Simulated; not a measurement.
Sn3+, 47 electrons, occupied as [Ar] 3d10 4s2 4p5 4d10 5s1 6s1 (not the ground configuration).

All-electron calculation, Dirac Kohn-Sham, LDA (Slater exchange, Perdew-Wang correlation), spin-unpolarised, spherical densities, finite nucleus; open shells are shared between the two j in proportion to 2j + 1; Fermi nuclear charge, rms radius 4.6519 fm. Program: a radial shooting solver on a logarithmic mesh with Libxc functionals.

Energy parts (Ry):
| part | energy |
|---|---|
| total | -12335.09945 |
| kinetic | 12984.56596 |
| electron-nucleus | -29806.04194 |
| Hartree | 4802.84188 |
| exchange-correlation | -316.46536 |

Orbitals (lengths in bohr, moments of r in powers of bohr; r(90%) holds 90 % of the orbital's charge):
orbital     occ.  eigenvalue (Ry)  r(90%)
1s1/2          2        -2131.953  0.0522
2s1/2          2        -324.6643   0.194
2p1/2          2        -303.6814   0.174
2p3/2          4        -286.7497   0.181
3s1/2          2        -65.29160   0.500
3p1/2          2        -56.74779   0.497
3p3/2          4        -53.65509   0.513
3d3/2          4        -38.48547   0.493
3d5/2          6        -37.84621   0.498
4s1/2          2        -12.97612    1.17
4p1/2    1.66667        -10.10496    1.26
4p3/2    3.33333         -9.52742    1.30
4d3/2          4         -4.97105    1.59
4d5/2          6         -4.88640    1.61
5s1/2          1         -3.13006    2.87
5p1/2          0         -2.42795    3.28
5p3/2          0         -2.34751    3.38
5d3/2          0         -1.41651    4.65
5d5/2          0         -1.40733    4.68
6s1/2          1         -1.32077    5.79

The highest occupied level is 6s1/2 at -17.970 eV. The configuration is held as typed, so some empty levels lie below it. The density falls to 0.001 e/bohr^3 at r = 4.79 bohr. The electron density at the nucleus is 1.904e+05 e/bohr^3.

Cost: the calculation behind this took 0.12 s of wall time on one thread of Arm Neoverse V2. The host was shared with other jobs, which can slow a run.
